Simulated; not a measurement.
All-electron atom: Fm32+ in [Xe] 4f14. Calculated with a radial shooting solver on a logarithmic mesh with Libxc functionals: Dirac Kohn-Sham, BLYP, spin-unpolarised, spherical densities, finite nucleus; Fermi nuclear charge, rms radius 5.89 fm (estimated from 0.836 A^(1/3) + 0.57 fm).

Normalised radial functions P(r) = r R(r) (large component), r in bohr:

r,5p1/2
0.0005009,0.0270
0.0006522,0.0337
0.0008425,0.0417
0.001097,0.0522
0.001417,0.0651
0.001845,0.0822
0.002403,0.1044
0.003104,0.1323
0.004042,0.1694
0.005221,0.2152
0.006798,0.2738
0.008852,0.3431
0.01143,0.4159
0.01489,0.4844
0.01923,0.5220
0.02504,0.4950
0.03261,0.3579
0.04212,0.0937
0.05485,-0.2824
0.07085,-0.6180
0.09226,-0.7017
0.1201,-0.3212
0.1552,0.3988
0.2021,0.9777
0.261,0.7717
0.3399,-0.2838
0.4426,-1.3858
0.5717,-1.6332
0.7444,-1.0427
0.9616,-0.3800
1.252,-0.0683
1.63,-0.0052

5p1/2: eigenvalue -1211.6 eV, 3 radial nodes at r = 0.0452, 0.136, 0.320 bohr, <r> = 0.544 bohr, 90 % of the charge inside 0.764 bohr.

Run time: the calculation behind this took 0.12 s (wall time) on one thread (processor not recorded).
